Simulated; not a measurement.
Correlation energies from several functionals, in hartree. Species: Ir4+ [Xe] 4f14 5d5; B2+ [He] 2s1; Fe3+ [Ar] 3d5; Ce4+ [Xe]; Rg [Rn] 5f14 6d10 7s1. Calculated with a radial shooting solver on a logarithmic mesh with Libxc functionals: non-relativistic Kohn-Sham, exchange-only PBE, spin-polarised, spherical densities, point nucleus. Every spin shell is full or empty, so the densities are truly spherical. Functionals are evaluated on that one density, not self-consistently.

functional	Ir4+	B2+	Fe3+	Ce4+	Rg
PW92	-7.7140	-0.18943	-2.0219	-5.4011	-12.083
VWN5	-7.7466	-0.19036	-2.0322	-5.4240	-12.129
PZ	-7.7136	-0.18860	-2.0099	-5.4021	-12.100
Wigner	-3.8758	-0.11104	-1.1356	-2.9143	-6.0190
Chachiyo	-7.6262	-0.18588	-1.9830	-5.3349	-11.964
PBE	-4.5018	-0.055244	-1.0250	-3.0227	-7.3451
PBEsol	-5.0422	-0.070984	-1.1797	-3.4145	-8.1586
LYP	-3.9832	-0.067157	-1.0523	-2.8305	-6.1957
AM05	-7.2703	-0.16569	-1.8570	-5.0442	-11.465
revTPSS	-4.5330	-0.056237	-1.0458	-3.0567	-7.3891
SCAN	-4.5291	-0.052924	-1.0181	-3.0143	-7.3986
B95	-5.6021	-0.068107	-1.2251	-3.7459	-9.1850

Time and hardware: 5 timed runs behind this needed 0.11 to 0.54 s of wall time each (median 0.31 s), on one thread (processor not recorded).
